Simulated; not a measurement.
A set of 12 reactions (ligand exchange), with CCSD(T)/CBS values in kJ/mol:

```
                                                                  reaction      ΔE
                             `O=C[SiH]1NCN1` + NH₃ → `N[SiH]1NCN1` + `C=O`   -98.5
                   `[CH3][Mg][O][SiH3]` + H–F → `[CH3][Mg][F]` + `O[SiH3]`   -16.3
                 `N=[C](S)[GeH3]` + `OC(O)=S` → `OC(=S)[O][GeH3]` + `N=CS`   -47.6
         `C=C[Si@@H](O)O[Si@@H](C)O` + H–F → `C[SiH](O)F` + `C=C[SiH](O)O`   -21.9
                `C[O][In]([CH3])[Cl]` + NH₃ → `C[O][In]([CH3])[NH2]` + HCl   118.6
                     `[OH][Sc]([F])[Cl]` + HCl → `[F][Sc]([Cl])[Cl]` + H₂O   -36.1
         `BO[SiH2]C` + `CN[SiH2][SiH3]` → `BN(C)[SiH2][SiH3]` + `C[SiH2]O`   -12.3
                                   `NC[SiH2]BF` + NH₃ → `NBF` + `NC[SiH3]`  -163.4
                                         `FBB[SiH3]` + H–F → `FBBF` + SiH₄  -135.7
`FC([SiH3])S` + `C[O][SnH]([OH])[Cl]` → `C[O][SnH]([Cl])[O][SiH3]` + `FCS`  -122.7
     `BC[SiH2]Cl` + `[SiH3]N[SiH2]Cl` → `[SiH3]N([SiH2]Cl)[SiH2]Cl` + `BC`   -44.4
  `CC[O][Zr]([OH])([Cl])[O]C` + CH₃SH → `C[O][Zr]([OH])([Cl])[S]C` + `CCO`    47.3
```

Computed with an electronic-structure code on PBE0-D4/def2-TZVP structures; ΔE is electronic, products minus reactants. CCSD(T)/CBS adds triple-zeta CCSD(T) − MP2 to the extrapolated MP2 energy (def2 sets, frozen cores). This one scheme is used for every species. DFT in def2-TZVPP. B3LYP here is the variant with VWN-RPA as its local correlation; programs differ in this. def2 core potentials past Kr. For Ge, In, Mg, Sc, Sn, Zr outer-core shells are correlated without core-valence functions, which leaves a few kJ/mol of doubt a bond. Scalar relativity is left out up to krypton. One conformer a species, not always the lowest. Close contacts that the SMILES don't draw, and that count in the energies: H···Zr 2.73 Å in `C[O][Zr]([OH])([Cl])[S]C`.

Question: Give the mean, mean absolute and largest difference (level minus CCSD(T)/CBS, kJ/mol) for: PBE-D4, r2SCAN-D4, B3LYP-D4, ωB97M-V, B2PLYP, PBE, PBE0, MP2/def2-TZVPP, SCS-MP2/def2-TZVPP, CCSD/def2-TZVPP, CCSD(T)/def2-TZVPP, HF/def2-QZVPP, SCS-MP2/def2-QZVPP, MP2/CBS(def2). (An estimate is asked.)

Answer: The calculation gave: 
```
             level  mean  mean absolute  largest
            PBE-D4   3.2            7.5     20.4
         r2SCAN-D4  -0.3            4.0    -10.8
          B3LYP-D4  -0.7            4.5    -11.9
           ωB97M-V  -1.6            4.4    -11.6
            B2PLYP  -1.9            6.8    -13.8
               PBE   3.1            8.7     22.1
              PBE0   1.5            6.0     13.1
    MP2/def2-TZVPP  -2.8            3.3     -8.3
SCS-MP2/def2-TZVPP  -3.0            5.0    -14.4
   CCSD/def2-TZVPP  -1.1            3.8     -7.4
CCSD(T)/def2-TZVPP  -0.9            1.9     -5.6
     HF/def2-QZVPP  -5.5           18.1    -29.8
SCS-MP2/def2-QZVPP  -2.7            4.4    -11.4
     MP2/CBS(def2)  -1.9            2.3     -6.6
```

The largest T1 diagnostic in the set is 0.016, for `OC(O)=S` (customary mark 0.02).

CCSD(T)/CBS is a level of theory with its own doubt, and the functionals carry their triple-zeta basis error, so these figures describe this set and don't rank the functionals.

Wall-clock times of runs on species here (2 to 18 atoms): PBE-D4/def2-TZVPP single point (43 runs), 0.2 to 7 s each on 2 to 4 threads, plus one NVIDIA H100 GPU for 6 of the runs; B3LYP-D4/def2-TZVPP single point (43 runs), 0.25 to 29 s each on 2 to 4 threads, plus one NVIDIA H100 GPU for 6 of the runs; B97M-V/def2-TZVPP single point (32 runs), 0.45 to 19 s each on 2 to 4 threads, plus one NVIDIA H100 GPU for 3 of the runs; CCSD(T)/def2-QZVPP single point (12 runs), 0.75 s to 2.8 min each on 2 to 4 threads, plus one NVIDIA H100 GPU for 3 of the runs; PBE0-D4/def2-TZVP relaxation (43 runs), 0.65 s to 3.8 min each on 2 to 4 threads, plus one NVIDIA H100 GPU for 7 of the runs; PBE0-D4/def2-TZVP vibrational analysis (31 runs), 0.8 s to 4.5 min each on 2 to 4 threads, plus one NVIDIA H100 GPU for 2 of the runs. They ran on various AMD EPYC, Arm Neoverse and Intel Xeon processors (where recorded). Some hosts and some GPUs were shared, so the times are rough. The program was a development build.
